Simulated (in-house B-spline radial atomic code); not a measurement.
**Binding energies in Fm⁴⁺**

NIST's tabulated ground configuration is [Rn] 5f10; each binding energy is the energy of the ion with one electron taken from that subshell, relaxed, less that of the parent. All numbers are computed (Dirac-Hartree-Fock, average of configuration; Fermi nucleus of rms radius 5.88517 fm) with an all-electron radial atomic-structure program (B-spline basis), not measured. Energies include first-order Breit, QED and recoil terms.

| subshell | X-ray name | binding energy (eV) | -ε (eV) | relaxation (eV) |
| --- | --- | --- | --- | --- |
| 2s | L1 | 27641.4 | 27853.8 | 67.8 |
| 2p1/2 | L2 | 26698 | 26918.9 | 74.4 |
| 2p3/2 | L3 | 20923.4 | 21067.1 | 66.4 |
| 3s | M1 | 7272.4 | 7342.9 | 39.1 |
| 3p1/2 | M2 | 6842.7 | 6914.7 | 40.9 |
| 3p3/2 | M3 | 5472.8 | 5525.0 | 36.5 |
| 3d3/2 | M4 | 4812.1 | 4864.1 | 40.6 |
| 3d5/2 | M5 | 4551.8 | 4598.9 | 39.2 |
| 4s | N1 | 2016.1 | 2043.2 | 19.0 |
| 4p1/2 | N2 | 1816.7 | 1843.6 | 19.3 |
| 4d3/2 | N4 | 1128.8 | 1148.2 | 17.4 |
| 4d5/2 | N5 | 1062.2 | 1080.1 | 16.8 |
| 5s | O1 | 514 | 524.0 | 7.9 |
| 5p1/2 | O2 | 430.1 | 439.5 | 7.6 |
| 5p3/2 | O3 | 334.4 | 341.3 | 6.2 |
| 5d3/2 | O4 | 209.4 | 215.0 | 5.4 |
| 5d5/2 | O5 | 194.9 | 200.0 | 5.1 |
| 6s | P1 | 115.4 | 117.2 | 1.4 |
| 6p1/2 | P2 | 86.91 | 88.42 | 1.21 |
| 6p3/2 | P3 | 69.23 | 70.06 | 0.74 |
| 5f | - | 57.2 | 59.97 | 2.94 |

Relaxation = -ε minus the binding energy without Breit, QED and recoil terms.

Emission lines follow as differences of binding energies, with λ = 12398.42 eV·Å / E:

| line | holes | energy (eV) | wavelength (Å) |
| --- | --- | --- | --- |
| L3-M5 | 2p3/2 → 3d5/2 | 16371.6 | 0.75731 |
| L2-M4 | 2p1/2 → 3d3/2 | 21885.9 | 0.5665 |
| L1-M3 | 2s → 3p3/2 | 22168.6 | 0.55928 |
| L3-M1 | 2p3/2 → 3s | 13651.0 | 0.90824 |
| L2-N4 | 2p1/2 → 4d3/2 | 25569.2 | 0.4849 |

**Question.** What does it cost to remove both a 4s and a 6p1/2 electron?

**Answer.** 2120.4 eV, which is 17.4 eV more than the two single binding energies together.

**Question.** What does it cost to remove both a 3d5/2 and a 6p3/2 electron?

**Answer.** 4637.1 eV, which is 16.03 eV more than the two single binding energies together.

**Question.** What does it cost to remove both a 4s and a 5p1/2 electron?

**Answer.** 2475.6 eV, which is 29.38 eV more than the two single binding energies together.

Cost: 39 timed runs behind this took 1.9 to 3.2 s of wall time each (median 2.7 s), on one thread (processor not recorded).
